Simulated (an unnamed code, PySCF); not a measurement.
Ga(F)2(OH)(SH2) (F2GaH3OS), SMILES S.[OH][Ga]([F])[F] (of its parts, which are bonded in the computed structure), neutral, multiplicity 1.

Geometry optimised at PBE0-D3(BJ)/def2-SVP. The structure was generated by enumeration; whether it is a known compound was not checked. Other conformers were not sampled.

Vertical ionisation energy (IE) and electron affinity (EA) in eV. Rows of orbital energies are one-electron estimates. Where ΔSCF, EOM or ADC give a negative EA the extra electron is unbound and the value depends on the basis.

| level | IE | EA |
|---|---|---|
| −ε(HOMO), −ε(LUMO), PBE0/def2-TZVP (PySCF) | 8.85 | 0.82 |
| −ε(HOMO), −ε(LUMO), PBE/def2-TZVP (PySCF) | 7.16 | 1.82 |
| ΔSCF, CAM-B3LYP/def2-SVPD (unnamed code), final states of multiplicity 2 and 2 | 11.52 | -0.29 |
| ΔSCF, PBE/def2-SVPD (unnamed code), final states of multiplicity 2 and 2 | 10.72 | -0.03 |

Q: What vertical singlet–triplet gap does ΔSCF give with CAM-B3LYP/def2-SVPD (unnamed code) and with PBE/def2-SVPD (unnamed code)? (An estimate is asked for; the answer gives what the named calculation found.)

A: 6.62 and 5.82 eV (triplet above singlet where positive).
